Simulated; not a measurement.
All-electron atom: the einsteinium ion Es+ in [Hg] 5f11 6p5 7s1 7p1 (not the ground configuration).

All-electron calculation, scalar-relativistic Kohn-Sham, revPBE, spin-polarised, spherical densities, finite nucleus; open shells are filled with parallel spins first (spin-orbit coupling, left out, can overturn this in heavy ions); Fermi nuclear charge, rms radius 5.85 fm (estimated from 0.836 A^(1/3) + 0.57 fm). Program: a radial shooting solver on a logarithmic mesh with Libxc functionals.

Energy parts (hartree):
total: -33793.9840
kinetic: 41066.9807
electron-nucleus: -86728.0576
Hartree: 12407.4606
exchange-correlation: -540.3678

Orbitals (lengths in bohr, moments of r in powers of bohr; r(max) is where P^2 peaks):
| orbital | occ. | eigenvalue (hartree) | <r^4> | <r^2> | r(max) | <r> |
|---|---|---|---|---|---|---|
| 1s up | 1 | -5108.253 | 1.312e-07 | 0.0002114 | 0.007065 | 0.01220 |
| 1s down | 1 | -5108.251 | 1.312e-07 | 0.0002114 | 0.007065 | 0.01220 |
| 2s up | 1 | -983.4543 | 0.00001728 | 0.003125 | 0.04297 | 0.05115 |
| 2s down | 1 | -983.4526 | 0.00001728 | 0.003125 | 0.04297 | 0.05115 |
| 2p up | 3 | -794.3363 | 0.00001707 | 0.002917 | 0.03757 | 0.04873 |
| 2p down | 3 | -794.3341 | 0.00001707 | 0.002917 | 0.03757 | 0.04873 |
| 3s up | 1 | -254.3413 | 0.0006076 | 0.02005 | 0.1223 | 0.1322 |
| 3s down | 1 | -254.3253 | 0.0006076 | 0.02005 | 0.1223 | 0.1322 |
| 3p up | 3 | -202.7121 | 0.0007703 | 0.02219 | 0.1269 | 0.1382 |
| 3p down | 3 | -202.6951 | 0.0007702 | 0.02219 | 0.1269 | 0.1382 |
| 3d up | 5 | -162.8360 | 0.0006015 | 0.01861 | 0.1042 | 0.1262 |
| 3d down | 5 | -162.8224 | 0.0006014 | 0.01860 | 0.1042 | 0.1262 |
| 4s up | 1 | -67.79079 | 0.01182 | 0.09106 | 0.2713 | 0.2841 |
| 4s down | 1 | -67.77956 | 0.01182 | 0.09106 | 0.2713 | 0.2841 |
| 4p up | 3 | -50.97348 | 0.01709 | 0.1085 | 0.2936 | 0.3093 |
| 4p down | 3 | -50.96386 | 0.01708 | 0.1085 | 0.2936 | 0.3093 |
| 4d up | 5 | -35.78422 | 0.02103 | 0.1174 | 0.2960 | 0.3197 |
| 4d down | 5 | -35.77344 | 0.02102 | 0.1174 | 0.2961 | 0.3197 |
| 4f up | 7 | -20.32641 | 0.02165 | 0.1117 | 0.2536 | 0.3100 |
| 4f down | 7 | -20.31024 | 0.02161 | 0.1116 | 0.2536 | 0.3100 |
| 5s up | 1 | -15.84827 | 0.1950 | 0.3739 | 0.5534 | 0.5784 |
| 5s down | 1 | -15.79984 | 0.1943 | 0.3732 | 0.5531 | 0.5778 |
| 5p up | 3 | -10.48456 | 0.3307 | 0.4823 | 0.6191 | 0.6556 |
| 5p down | 3 | -10.42424 | 0.3289 | 0.4810 | 0.6186 | 0.6547 |
| 5d up | 5 | -5.32410 | 0.6427 | 0.6538 | 0.6912 | 0.7588 |
| 5d down | 5 | -5.25244 | 0.6382 | 0.6514 | 0.6903 | 0.7574 |
| 6s up | 1 | -2.62466 | 4.658 | 1.801 | 1.162 | 1.270 |
| 6s down | 1 | -2.53728 | 4.707 | 1.808 | 1.162 | 1.272 |
| 6p up | 3 | -1.37146 | 12.30 | 2.859 | 1.409 | 1.594 |
| 6p down | 2 | -1.29288 | 12.62 | 2.892 | 1.413 | 1.602 |
| 5f up | 7 | -0.65707 | 5.105 | 1.537 | 0.8477 | 1.120 |
| 5f down | 4 | -0.57452 | 5.325 | 1.554 | 0.8449 | 1.125 |
| 7s up | 1 | -0.45416 | 215.4 | 12.15 | 2.936 | 3.299 |
| 7s down | 0 | -0.39778 | 214.0 | 12.13 | 2.959 | 3.298 |
| 6d up | 0 | -0.37246 | 113.8 | 8.072 | 2.052 | 2.630 |
| 6d down | 0 | -0.31116 | 117.8 | 8.234 | 2.074 | 2.659 |
| 7p up | 1 | -0.26158 | 687.6 | 21.59 | 3.910 | 4.394 |

The highest occupied level is 7p up at -7.118 eV. The configuration is held as typed, so some empty levels lie below it. The spin density at the nucleus is 332.1 e/bohr^3 (1s -2.0, 2s -0.5, 3s -12.8, 4s 14.1, 5s -43.6, 6s 12.9, 7s 364.0). Spin moment in Bohr magnetons: 6. The electron density at the nucleus is 1.257e+07 e/bohr^3 (large components only).

The run behind this took 0.59 s of wall time on one thread (processor not recorded).
